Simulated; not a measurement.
CH7BFNSi, SMILES `C[SiH2]B(N)F`. Total charge 0; spin multiplicity 1.

Z-matrix (Å, degrees):
```
C
Si 1 1.878
H 1 1.092 2 110.3
H 1 1.092 2 110.9 3 119.6
H 1 1.092 2 111.1 3 -120.0
B 2 2.031 1 112.0 3 -57.7
H 2 1.495 1 109.9 3 -179.7
H 2 1.493 1 109.3 3 63.6
F 6 1.347 2 119.4 1 50.5
N 6 1.392 2 123.3 1 -129.4
H 10 1.004 6 122.7 2 0.2
H 10 1.008 6 122.7 2 -179.3
```

Task: List the harmonic frequencies (cm⁻¹, unscaled) at PBE0-D4/def2-TZVP. (Estimate.)

Result: The calculation gave: 40, 112, 152, 222, 333, 415, 491, 534, 551, 630, 661, 691, 733, 887, 889, 900, 940, 1248, 1274, 1373, 1453, 1454, 1625, 2179, 2190, 3054, 3138, 3141, 3605, 3724.

Task: Is this a minimum?

Result: Yes, all 30 modes are real.

Task: Give the ideal-gas thermochemistry at 298.15 K and 1 bar (rigid rotor, harmonic oscillator; point group C1, symmetry number 1).

Result: Zero-point energy 231.1 kJ/mol; H(298) − E = 253.6 kJ/mol; entropy 357.7 J/(mol·K), of which translation 165.1, rotation 112.9, vibration 79.7; G(298) − E = 146.9 kJ/mol. Modes under 100 cm⁻¹ are hindered rotations or soft bends, so the harmonic entropy is rough.

Task: And at 400, 500, 600, 800 and 1000 K?

Result: 
```csv
T (K),H − E (kJ/mol),S (J/mol/K),G − E (kJ/mol)
400,267.0,396.1,108.5
500,282.3,430.2,67.2
600,299.3,461.2,22.6
800,337.3,515.7,-75.2
1000,379.3,562.4,-183.2
```

Task: Rotational constants (cm⁻¹)?

Result: 0.2044, 0.07337, 0.06047.

Wall times of runs on this molecule (12 atoms): PBE0-D4/def2-TZVP relaxation, 29 s; PBE0-D4/def2-TZVP vibrational analysis, 2 min. They ran on 4 threads of Intel Xeon Platinum 8375C. The hosts were shared, and the program was a development build.
